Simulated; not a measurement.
Nudged elastic band run: CH5N2Sb

Input file:

```yaml
crystal:
  periodic: [false, false, false]
  atoms:
    - { symbol: "N", position_ang: [-1.073393, 1.309039, 0.760648] }
    - { symbol: Sb, position_ang: [-0.769658, -0.736855, 0.748724] }
    - { symbol: C, position_ang: [1.175925, -0.586968, -0.370915] }
    - { symbol: "N", position_ang: [0.107593, -0.704461, -1.26915] }
    - { symbol: H, position_ang: [-0.822708, 1.739611, 1.651051] }
    - { symbol: H, position_ang: [-2.031111, 1.578234, 0.534961] }
    - { symbol: H, position_ang: [1.897215, -1.403104, -0.219325] }
    - { symbol: H, position_ang: [1.575142, 0.425068, -0.238304] }
    - { symbol: H, position_ang: [0.029595, -1.666864, -1.61489] }
basis:
  gaussian: { orbitals: def2-SVP }
hamiltonian:
  xc: b3lyp
  dispersion: d4
neb:
  order_check: false
  images: 5
  f_tol: 0.05
  max_iterations: 56
  final_atoms:
    - { symbol: "N", position_ang: [-1.33718706, 1.13939837, 1.11640458] }
    - { symbol: Sb, position_ang: [-0.78230074, -0.82387458, 0.82564144] }
    - { symbol: C, position_ang: [1.14197103, -0.55163448, -0.32133839] }
    - { symbol: "N", position_ang: [0.05921273, -0.61800011, -1.20759494] }
    - { symbol: H, position_ang: [-0.54577529, 1.76535187, 1.26754184] }
    - { symbol: H, position_ang: [-1.87715977, 1.50623062, 0.331274] }
    - { symbol: H, position_ang: [1.87299626, -1.36964991, -0.23873795] }
    - { symbol: H, position_ang: [1.56079068, 0.44687362, -0.14238095] }
    - { symbol: H, position_ang: [-0.00394784, -1.5409954, -1.64800963] }
  initial_path:
    images:
      - { positions_ang: [[-1.073393, 1.309039, 0.760648], [-0.769658, -0.736855, 0.748724], [1.175925, -0.586968, -0.370915], [0.107593, -0.704461, -1.26915], [-0.822708, 1.739611, 1.651051], [-2.031111, 1.578234, 0.534961], [1.897215, -1.403104, -0.219325], [1.575142, 0.425068, -0.238304], [0.029595, -1.666864, -1.61489]] }
      - { positions_ang: [[-1.08009551, 1.26363446, 0.81942683], [-0.7334853, -0.76637381, 0.79907203], [1.12005578, -0.54966386, -0.3575233], [0.06695943, -0.70299851, -1.2370368], [-0.9580938, 1.66979667, 1.74113823], [-1.7309133, 1.59244903, 0.33530323], [1.87383871, -1.36208475, -0.2643773], [1.52368124, 0.48333324, -0.28845713], [0.00665275, -1.67439245, -1.56474578]] }
      - { positions_ang: [[-1.08679801, 1.21822991, 0.87820566], [-0.6973126, -0.79589263, 0.84942005], [1.06418655, -0.51235973, -0.3441316], [0.02632586, -0.70153603, -1.2049236], [-1.0934796, 1.59998235, 1.83122546], [-1.4307156, 1.60666407, 0.13564545], [1.85046243, -1.32106551, -0.30942961], [1.47222048, 0.54159848, -0.33861027], [-0.0162895, -1.68192091, -1.51460156]] }
      - { positions_ang: [[-1.09350052, 1.17282537, 0.93698449], [-0.6611399, -0.82541144, 0.89976808], [1.00831733, -0.47505559, -0.33073989], [-0.0143077, -0.70007354, -1.1728104], [-1.2288654, 1.53016802, 1.92131268], [-1.13051789, 1.6208791, -0.06401232], [1.82708614, -1.28004626, -0.35448191], [1.42075971, 0.59986371, -0.3887634], [-0.03923175, -1.68944936, -1.46445734]] }
      - { positions_ang: [[-1.17472937, 1.16168304, 0.99679119], [-0.70152685, -0.82489916, 0.8750592], [1.05286856, -0.50058189, -0.32760606], [0.01019911, -0.67271573, -1.18440524], [-1.0011687, 1.60856264, 1.70338907], [-1.37939852, 1.58266294, 0.06774979], [1.84238951, -1.30991414, -0.31590059], [1.4674367, 0.54886701, -0.30663592], [-0.02747045, -1.63996471, -1.52564143]] }
      - { positions_ang: [[-1.25595822, 1.1505407, 1.05659788], [-0.7419138, -0.82438687, 0.85035032], [1.09741979, -0.52610818, -0.32447222], [0.03470592, -0.64535792, -1.19600009], [-0.77347199, 1.68695725, 1.48546546], [-1.62827914, 1.54444678, 0.1995119], [1.85769289, -1.33978203, -0.27731927], [1.51411369, 0.49787032, -0.22450843], [-0.01570915, -1.59048005, -1.58682553]] }
      - { positions_ang: [[-1.33718706, 1.13939837, 1.11640458], [-0.78230074, -0.82387458, 0.82564144], [1.14197103, -0.55163448, -0.32133839], [0.05921273, -0.61800011, -1.20759494], [-0.54577529, 1.76535187, 1.26754184], [-1.87715977, 1.50623062, 0.331274], [1.87299626, -1.36964991, -0.23873795], [1.56079068, 0.44687362, -0.14238095], [-0.00394784, -1.5409954, -1.64800963]] }
```

Launched with:

```bash
$ dft run input.yaml --threads 1 --pin off --max-ram 2048MiB --backend cpu --events-out ev --progress --plain --runs-dir out
```

Output, in part (warnings, iteration lines, the closing report on the highest movable image, with atoms numbered from 0):

```
NEB end point (image 0): max|allowed force component| = 4.781e-3 eV/Å (the criterion of neb.relax_end_points is 1.000e-2)
NEB end point (image 6): max|allowed force component| = 3.975e-3 eV/Å (the criterion of neb.relax_end_points is 1.000e-2)
NEB iter   1: max|band force component| = 1.121e1 eV/Å  barrier→ = 1.1970 eV  barrier← = 1.2567 eV  Δτ_max = 0.2000 Å  (193 SCF iters)
NEB iter   2: max|band force component| = 1.574e0 eV/Å  barrier→ = 0.2096 eV  barrier← = 0.2693 eV  Δτ_max = 0.2000 Å  (159 SCF iters)
NEB iter   3: max|band force component| = 1.367e0 eV/Å  barrier→ = 0.1270 eV  barrier← = 0.1866 eV  Δτ_max = 0.1950 Å  (153 SCF iters)
NEB iter   4: max|band force component| = 6.684e-1 eV/Å  barrier→ = 0.0836 eV  barrier← = 0.1433 eV  Δτ_max = 0.1973 Å  (153 SCF iters)
NEB iter   5: max|band force component| = 4.728e-1 eV/Å  barrier→ = 0.0600 eV  barrier← = 0.1196 eV  CI = image 2  Δτ_max = 0.1981 Å  (160 SCF iters)
NEB iter   6: max|band force component| = 3.478e-1 eV/Å  barrier→ = 0.0339 eV  barrier← = 0.0936 eV  CI = image 2  Δτ_max = 0.1972 Å  (156 SCF iters)
NEB iter   7: max|band force component| = 4.025e-1 eV/Å  barrier→ = 0.0286 eV  barrier← = 0.0883 eV  CI = image 2  Δτ_max = 0.0238 Å  (152 SCF iters)
NEB iter   8: max|band force component| = 2.279e-1 eV/Å  barrier→ = 0.0267 eV  barrier← = 0.0864 eV  CI = image 2  Δτ_max = 0.0305 Å  (162 SCF iters)
NEB iter   9: max|band force component| = 1.284e-1 eV/Å  barrier→ = 0.0262 eV  barrier← = 0.0859 eV  CI = image 2  Δτ_max = 0.0090 Å  (164 SCF iters)
NEB iter  10: max|band force component| = 3.166e-2 eV/Å  barrier→ = 0.0261 eV  barrier← = 0.0858 eV  CI = image 2  Δτ_max = 0.0000 Å  (264 SCF iters)
Total energy: -10634.10834808 eV, -390.7962737343 hartree
Atom 0 at    -1.200066     1.194710     0.892597 Å, force     0.006900    -0.001678     0.007089 eV/Å
Atom 1 at    -0.795624    -0.785053     0.743370 Å, force    -0.002374     0.002895     0.003404 eV/Å
Atom 2 at     1.174457    -0.580266    -0.365254 Å, force    -0.011120    -0.002313    -0.006605 eV/Å
Atom 3 at     0.129070    -0.684788    -1.280038 Å, force    -0.002779     0.006157    -0.000785 eV/Å
Atom 4 at    -0.699077     1.805042     1.528145 Å, force    -0.002081    -0.000581    -0.001786 eV/Å
Atom 5 at    -2.046702     1.605950     0.516297 Å, force    -0.005144     0.001665    -0.003364 eV/Å
Atom 6 at     1.899928    -1.392286    -0.210082 Å, force     0.004374    -0.003809     0.000519 eV/Å
Atom 7 at     1.564375     0.429756    -0.193241 Å, force     0.005395     0.002713     0.001874 eV/Å
Atom 8 at     0.062238    -1.639364    -1.648994 Å, force     0.006829    -0.005050    -0.000347 eV/Å
Dipole moment:     0.041945    -0.124961     0.248246 e Å
```

The run converged. A vibrational analysis at the climbing image gives one clearly imaginary mode, 366i cm⁻¹: a first-order saddle point.

Final band (atoms are numbered from 1 in the order of the input):

```json
{"image": "0", "path coordinate (Å)": "0.00", "energy (eV)": "0.000", "height of N1 over the plane of its neighbours (Å)": "-0.37"}
{"image": "1", "path coordinate (Å)": "0.16", "energy (eV)": "0.010", "height of N1 over the plane of its neighbours (Å)": "-0.26"}
{"image": "2", "path coordinate (Å)": "0.33", "energy (eV)": "0.026", "height of N1 over the plane of its neighbours (Å)": "-0.09"}
{"image": "3", "path coordinate (Å)": "0.47", "energy (eV)": "0.007", "height of N1 over the plane of its neighbours (Å)": "0.08"}
{"image": "4", "path coordinate (Å)": "0.62", "energy (eV)": "-0.031", "height of N1 over the plane of its neighbours (Å)": "0.23"}
{"image": "5", "path coordinate (Å)": "0.77", "energy (eV)": "-0.054", "height of N1 over the plane of its neighbours (Å)": "0.33"}
{"image": "6", "path coordinate (Å)": "0.92", "energy (eV)": "-0.060", "height of N1 over the plane of its neighbours (Å)": "0.38"}
```

The run took 4.1 min on 1 thread of Intel(R) Xeon(R) Processor @ 2.70GHz, on a shared host, peak memory 0.22 GiB.
